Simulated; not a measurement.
Th+, 89 electrons, occupied as [Rn] 6d1 7s2.

Calculated with a radial shooting solver on a logarithmic mesh with Libxc functionals: non-relativistic Kohn-Sham, PBE, spin-polarised, spherical densities, point nucleus; open shells are filled with parallel spins first (spin-orbit coupling, left out, can overturn this in heavy ions); relativity is left out, which matters for an element this heavy.

Energy parts (eV):
part                       energy
total                  -662958.88
kinetic                 662822.67
electron-nucleus      -1571736.81
Hartree                 257365.52
exchange-correlation    -11410.26

Orbitals (lengths in bohr, moments of r in powers of bohr; r(90%) holds 90 % of the orbital's charge):
orbital,occ.,eigenvalue (eV),r(90%)
1s up,1,-95971.55,0.0299
1s down,1,-95971.55,0.0299
2s up,1,-16569.89,0.108
2s down,1,-16569.87,0.108
2p up,3,-16017.73,0.0957
2p down,3,-16017.71,0.0957
3s up,1,-4148.010,0.256
3s down,1,-4148.000,0.256
3p up,3,-3879.521,0.248
3p down,3,-3879.512,0.248
3d up,5,-3378.070,0.223
3d down,5,-3378.055,0.223
4s up,1,-1038.302,0.536
4s down,1,-1038.288,0.536
4p up,3,-915.5964,0.542
4p down,3,-915.5809,0.542
4d up,5,-687.2685,0.552
4d down,5,-687.2491,0.552
4f up,7,-372.2607,0.563
4f down,7,-372.2401,0.563
5s up,1,-233.7192,1.11
5s down,1,-233.6663,1.11
5p up,3,-187.2072,1.17
5p down,3,-187.1583,1.17
5d up,5,-106.5696,1.34
5d down,5,-106.5229,1.34
6s up,1,-44.0115,2.43
6s down,1,-43.6326,2.42
6p up,3,-30.7171,2.74
6p down,3,-30.2446,2.73
6d up,1,-11.6852,3.94
6d down,0,-11.1329,4.00
7s up,1,-9.0860,5.81
7s down,1,-8.8107,5.89

The highest occupied level is 7s down at -8.811 eV. The configuration is held as typed, so some empty levels lie below it. Spin moment in Bohr magnetons: 1. The spin density at the nucleus is -0.2441 e/bohr^3 (1s -0.0013, 2s -0.0207, 3s -0.0222, 4s 0.0086, 5s 0.0736, 6s -0.9076, 7s 0.6254). Summed over all electrons, <r^2> = 98.09 bohr^2, which gives a Langevin (diamagnetic) susceptibility term of -77.7 x 10^-6 cm^3/mol. For comparison, the ionisation energy in NIST's Atomic Spectra Database is 12.1 eV (measured). In exact Kohn-Sham theory the highest level is minus the ionisation energy, but local and semilocal functionals leave it too shallow, through self-interaction and a potential that decays too fast; potentials with the right tail come closer.

The run behind this took 0.25 s of wall time on one thread (processor not recorded).
